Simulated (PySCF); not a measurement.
Isomers of C5H8N2Si, mass 124.046 u with the commonest isotopes. The calculation used PBE0/def2-SVPD in PySCF (dipole) on a GFN2-xTB geometry, gas phase. One conformer each, none proved a minimum here; rigid rotors.

Question: Order these by rotational constant C, largest first.
A. `[CH2:1]=[N:2][SiH2:3][n:4]1[cH:5][cH:6][cH:7][cH:8]1` with C1–N2–Si3–N4 128°, N2–Si3–N4–C5 47°
B. `Cc1cnncc1[SiH3]`
C. `[CH3:1][C:2]#[C:3][Si@@H:4]([NH2:5])[CH2:6][C:7]#[N:8]` with C3–Si4–N5–H 160° and -59°, C3–Si4–C6–C7 -169°
D. `[N:1]#[C:2][CH2:3][CH2:4][C@H:5]([SiH3:6])[C:7]#[N:8]` with C2–C3–C4–C5 64°, C3–C4–C5–Si6 -175°
E. `[CH:1]#[C:2][CH2:3][NH:4][CH2:5][SiH2:6][C:7]#[N:8]` with C2–C3–N4–C5 -78°, C3–N4–C5–Si6 65°, N4–C5–Si6–C7 44°

Answer: E (1098 MHz), B (994.5 MHz), A (936.4 MHz), D (863.6 MHz), C (643.9 MHz).

Question: Order these by dipole moment, smallest first.
A. `[N:1]#[C:2][CH2:3][CH2:4][C@H:5]([SiH3:6])[C:7]#[N:8]` with C2–C3–C4–C5 64°, C3–C4–C5–Si6 -175°
B. `[CH:1]#[C:2][CH2:3][NH:4][CH2:5][SiH2:6][C:7]#[N:8]` with C2–C3–N4–C5 -78°, C3–N4–C5–Si6 65°, N4–C5–Si6–C7 44°
C. `[SiH3:1][NH:2][c:3]1[cH:4][cH:5][cH:6][n:7][cH:8]1` with Si1–N2–C3–C4 -179°
D. `Cc1cnncc1[SiH3]`
E. `[CH3:1][C:2]#[C:3][Si@@H:4]([NH2:5])[CH2:6][C:7]#[N:8]` with C3–Si4–N5–H 160° and -59°, C3–Si4–C6–C7 -169°
F. `[CH2:1]=[N:2][SiH2:3][n:4]1[cH:5][cH:6][cH:7][cH:8]1` with C1–N2–Si3–N4 128°, N2–Si3–N4–C5 47°

Answer: F (2.80 D), C (3.23 D), B (3.42 D), A (4.30 D), D (4.51 D), E (5.16 D).

Question: Order these by rotational constant B, smallest first.
A. `[CH3:1][C:2]#[C:3][Si@@H:4]([NH2:5])[CH2:6][C:7]#[N:8]` with C3–Si4–N5–H 160° and -59°, C3–Si4–C6–C7 -169°
B. `[CH:1]#[C:2][CH2:3][NH:4][CH2:5][SiH2:6][C:7]#[N:8]` with C2–C3–N4–C5 -78°, C3–N4–C5–Si6 65°, N4–C5–Si6–C7 44°
C. `[N:1]#[C:2][CH2:3][CH2:4][C@H:5]([SiH3:6])[C:7]#[N:8]` with C2–C3–C4–C5 64°, C3–C4–C5–Si6 -175°

Answer: A (707.8 MHz), C (1044 MHz), B (1505 MHz).

```csv
SMILES,point group,Ia (u·Å²),Ib (u·Å²),Ic (u·Å²),κ,μa (D),μb (D),μc (D)
C#CCNC[SiH2]C#N,C1,254.30,335.75,460.19,-0.08,1.77,2.20,1.92
CC#C[Si@@H](N)CC#N,C1,111.30,714.04,784.90,-0.97,5.16,0.11,0.12
N#CCC[C@H]([SiH3])C#N,C1,212.31,484.24,585.17,-0.76,1.46,2.55,3.14
C=N[SiH2]n1cccc1,C1,112.75,485.93,539.71,-0.94,2.61,0.68,0.75
[SiH3]Nc1cccnc1,Cs,103.48,490.65,588.30,-0.92,1.52,2.85,0.00
Cc1cnncc1[SiH3],Cs,175.41,341.70,508.18,-0.49,3.85,2.35,0.00
```

Cost: 6 timed runs behind this (TDDFT PBE0/def2-SVPD; inputs of 16 atoms) took 40 s to 2 min of wall time each (median 54 s), on one thread of Arm Neoverse N1 or Arm Neoverse V2 (where recorded). Some hosts were shared, so the times are rough.
